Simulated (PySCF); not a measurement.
Vertical ionisation of several complexes

Computed with PySCF 2.14.0, r2SCAN, def2-SVP on the ligands and scalar-relativistic core potentials on the metal (def2; Stuttgart 1997 for actinides; CRENBL for Ra), no spin-orbit coupling, vacuum. One electron is taken off at the relaxed geometry; the lower of the one or two spin states computed is given. Charges are Mulliken's.

```tsv
compound	state	point group	M–first ligand (Å)	ionisation energy (eV)	−ε(HOMO) (eV)	state after	change of charge on M (e)	spin on M after (e)
[W(C4H4)(CO)3]+	quartet	Cs	2.190	13.06	10.68	triplet	0.12	1.43
[TaF4(H2S)]+	singlet	C1	1.834	17.04	13.63	doublet	0.06	-0.03
[Pb(NH2)]+	singlet	C2v	2.092	14.86	11.80	doublet	0.51	0.00
[Hg(OH)(H2O)2]+	singlet	Cs	1.980	14.73	11.16	doublet	0.32	0.02
```

(1) What follows for compound [OsO2F3]+, state singlet, point group C2v, M–first ligand (Å) 1.672?

One start shape was tried for each compound. Distances are means of the shortest metal–ligand contacts. Open shells may have lower solutions than those found. Not shown here to be minima: [W(C4H4)(CO)3]+, [TaF4(H2S)]+, [Pb(NH2)]+, [OsO2F3]+, [Hg(OH)(H2O)2]+.

Answers

(1) ionisation energy (eV): 20.72, −ε(HOMO) (eV): 17.28, state after: doublet, change of charge on M (e): 0.10, spin on M after (e): -0.24.

Run times: 15 timed runs behind this (inputs of 4 to 15 atoms) needed 1.1 s to 10 min of wall time each (median 36 s), on 2 to 4 threads of Arm Neoverse V1 or Arm Neoverse V2. The hosts were shared with other jobs, which can slow a run.
